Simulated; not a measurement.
Starting geometry of a relaxation: [H9Si5]+, multiplicity 1.

```xyz
14

Si     0.1322     2.0426     0.2620
Si     1.9828     0.5688     0.4769
Si     0.9844    -1.6165     0.3291
Si    -1.2470    -1.3936    -0.3529
Si    -1.7631     0.9138    -0.5726
H      0.1331     3.4835     0.6982
H      2.7832     0.8998     1.6877
H      2.7764     0.9172    -0.6899
H      1.7681    -2.4508    -0.5887
H      1.0579    -2.1993     1.6380
H     -1.5145    -2.0427    -1.6355
H     -2.1958    -1.9597     0.6096
H     -1.8878     1.4230    -1.9595
H     -3.0099     1.4137     0.0977
```
Charge +1, spin multiplicity 1.

### Question
What does the optimisation end at, by B3LYP (VWN5)/def2-TZVP, unrestricted as run?

### Answer
After 43 energy evaluations the energy has fallen by 0.232 eV and the intended bonds are there. The end point (Cs): minimum.

Final geometry:
Bond lengths (Å): Si1–Si2 2.314, Si1–Si5 2.314, Si1–H6 1.487, Si2–Si3 2.406, Si2–H7 1.474, Si2–H8 1.475, Si3–Si4 2.407, Si3–H9 1.481, Si3–H10 1.478, Si4–Si5 2.406, Si4–H11 1.481, Si4–H12 1.478, Si5–H13 1.475, Si5–H14 1.474; angles (°): Si2–Si1–Si5 121.2, Si2–Si1–H6 113.2, Si5–Si1–H6 113.2, Si1–Si2–Si3 85.7, Si1–Si2–H7 112.2, Si1–Si2–H8 111.1, Si3–Si2–H7 116.2, Si3–Si2–H8 112.2, H7–Si2–H8 115.7, Si2–Si3–Si4 109.7, Si2–Si3–H9 105.7, Si2–Si3–H10 108.5, Si4–Si3–H9 109.1, Si4–Si3–H10 110.7, H9–Si3–H10 112.9, Si3–Si4–Si5 109.8, Si3–Si4–H11 109.1, Si3–Si4–H12 110.7, Si5–Si4–H11 105.7, Si5–Si4–H12 108.5, H11–Si4–H12 113.0, Si1–Si5–Si4 85.7, Si1–Si5–H13 111.1, Si1–Si5–H14 112.2, Si4–Si5–H13 112.2, Si4–Si5–H14 116.2, H13–Si5–H14 115.7.

No other multiplicity that converged ends lower. At the end point <S²> = 0.00. Bonds are judged by distance (1.2 times the sum of covalent radii, 1.32 for bridging hydrogen, 1.5 where pieces are held stiffly; atoms across a flat four-ring of two O, N, S or halogen bridges, and doubly bridged s-block atoms, are not joined).
